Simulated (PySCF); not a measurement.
## Finite-field polarisability of P⁻ (phosphorus, charge -1)

[Ne] 3s2 3p4, high-spin 3P determinant. All numbers are calculated (PySCF 2.14, the non-relativistic Hamiltonian (point nucleus), in aug-cc-pV(T+d)Z with one added diffuse shell each of s, p, d, f type (7s6p5d3f, 71 functions)). Frozen: [Ne]. Energy changes in a uniform field (μhartree):

```
axis  F (au)        HF       MP2      CCSD   CCSD(T)
   x  0.0016   -94.856  -111.127  -104.856  -110.428
   x  0.0032  -381.262  -446.103  -421.280  -443.665
   y   0.001   -92.882  -111.424   -97.001  -102.754
   y   0.002  -393.463  -433.162  -398.116  -415.692
```

By symmetry the remaining axis equals x.

(1) Derive α along x at CCSD(T) from the two fields.

(2) And the mean polarisability at each level?

Results:

(1) With ΔE = −αF²/2 − γF⁴/24, α = −(16 ΔE(F) − ΔE(2F))/(6F²) = 86.14 bohr³.

(2) The components xx, yy, zz at CCSD(T) are 86.14, 204.7, 86.14, the third axis being equal by symmetry to one of the two computed. Means: HF 110.0, MP2 132.8, CCSD 118.6, CCSD(T) 125.7 bohr³.
